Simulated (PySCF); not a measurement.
The aim was a calculation of C2H5S (SMILES CC[S]), doublet, at a GFN2-xTB geometry with PySCF with CCSD/3-21G.

Input for PySCF:
```python
from pyscf import gto, scf, cc

mol = gto.Mole()
mol.atom = '''
    C     1.48255365    0.65932309   -0.01655837
    C    -0.03154429    0.78395239    0.00248490
    S    -0.84471660   -0.82371473    0.00823708
    H    -0.37104627    1.31200621    0.89543533
    H    -0.39297317    1.31674827   -0.87896880
    H     1.93395512    1.64948226   -0.01949031
    H     1.83064329    0.11841436    0.86042594
    H     1.80883038    0.12313177   -0.90475459
'''
mol.basis = '3-21g'
mol.spin = 1
mol.verbose = 4
mol.charge = 1
mol.build()

mf = scf.UHF(mol)
mf.kernel()

mycc = cc.CCSD(mf)
mycc.kernel()
print('E(CCSD) = %.10f' % mycc.e_tot)
```

The log (banner, timings and long lists left out):

```
Traceback (most recent call last):
  File "input.py", line 18, in <module>
  File "site-packages/pyscf/gto/mole.py", line 2604, in build
  File "site-packages/pyscf/gto/mole.py", line 2392, in nelec
RuntimeError: Electron number 32 and spin 1 are not consistent
Note mol.spin = 2S = Nalpha - Nbeta, not 2S+1
```

**Question.** Why isn't this the intended calculation, and what should change?

**Answer.** The charge was typed as 1. The program stops before any SCF cycle: `RuntimeError: Electron number 32 and spin 1 are not consistent`. Mend: charge=0.
```diff
 mol.spin = 1
-mol.charge = 1
 mol.build()
```
The mended run converges to -474.02472 Eh.
